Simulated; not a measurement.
C12H14In2 (relaxed from a model of (H2In-mu-Ph)2, whose bonding it doesn't keep). Total charge 0; singlet. Geometry PBE-D4/def2-SVP; atoms count from 1.

```xyz
28

In   -1.719    0.220    0.617
H    -2.040    0.182    2.329
H    -2.529    1.142   -0.609
C    -0.681   -1.620   -0.103
C    -0.374   -1.773   -1.481
C     0.105   -2.987   -1.993
C     0.304   -4.081   -1.132
C     0.017   -3.960    0.235
C    -0.473   -2.742    0.742
In    1.561   -0.436    0.869
H     2.634   -0.999   -0.373
H     1.526   -0.885    2.552
C     0.639    1.562    0.497
C     0.616    2.105   -0.816
C     0.217    3.427   -1.053
C    -0.186    4.242    0.019
C    -0.182    3.734    1.327
C     0.230    2.409    1.561
H    -0.517   -0.923   -2.169
H     0.330   -3.083   -3.066
H     0.687   -5.033   -1.532
H     0.173   -4.815    0.912
H    -0.703   -2.665    1.818
H     0.922    1.478   -1.670
H     0.213    3.827   -2.080
H    -0.508    5.278   -0.167
H    -0.498    4.369    2.169
H     0.237    2.027    2.596
```

In the def2 sets In takes a core potential; there is no spin–orbit coupling.

Q: Estimate the Mulliken populations from the PBE0/def2-SVP orbitals of the program.

A: 
```json
{"atom": "In1", "charge (e)": "0.40"}
{"atom": "H2", "charge (e)": "-0.11"}
{"atom": "H3", "charge (e)": "-0.10"}
{"atom": "C4", "charge (e)": "-0.34"}
{"atom": "C5", "charge (e)": "0.01"}
{"atom": "C6", "charge (e)": "-0.01"}
{"atom": "C7", "charge (e)": "-0.01"}
{"atom": "C8", "charge (e)": "-0.01"}
{"atom": "C9", "charge (e)": "-0.02"}
{"atom": "In10", "charge (e)": "0.40"}
{"atom": "H11", "charge (e)": "-0.10"}
{"atom": "H12", "charge (e)": "-0.11"}
{"atom": "C13", "charge (e)": "-0.34"}
{"atom": "C14", "charge (e)": "0.01"}
{"atom": "C15", "charge (e)": "-0.01"}
{"atom": "C16", "charge (e)": "-0.01"}
{"atom": "C17", "charge (e)": "-0.01"}
{"atom": "C18", "charge (e)": "-0.02"}
{"atom": "H19", "charge (e)": "0.04"}
{"atom": "H20", "charge (e)": "0.03"}
{"atom": "H21", "charge (e)": "0.04"}
{"atom": "H22", "charge (e)": "0.03"}
{"atom": "H23", "charge (e)": "0.05"}
{"atom": "H24", "charge (e)": "0.04"}
{"atom": "H25", "charge (e)": "0.03"}
{"atom": "H26", "charge (e)": "0.04"}
{"atom": "H27", "charge (e)": "0.03"}
{"atom": "H28", "charge (e)": "0.05"}
```
Mulliken values and Mayer orders depend strongly on the basis.

Q: And the Mayer bond orders between bonded heavy atoms (over 0.3)?

A: In1–C4 0.77 (2.23 Å); C4–C5 1.34 (1.42 Å); C4–C9 1.33 (1.42 Å); C5–C6 1.41 (1.40 Å); C6–C7 1.38 (1.41 Å); C7–C8 1.40 (1.40 Å); C8–C9 1.38 (1.41 Å); In10–C13 0.77 (2.23 Å); C13–C14 1.34 (1.42 Å); C13–C18 1.33 (1.42 Å); C14–C15 1.41 (1.40 Å); C15–C16 1.38 (1.41 Å); C16–C17 1.40 (1.40 Å); C17–C18 1.38 (1.41 Å).
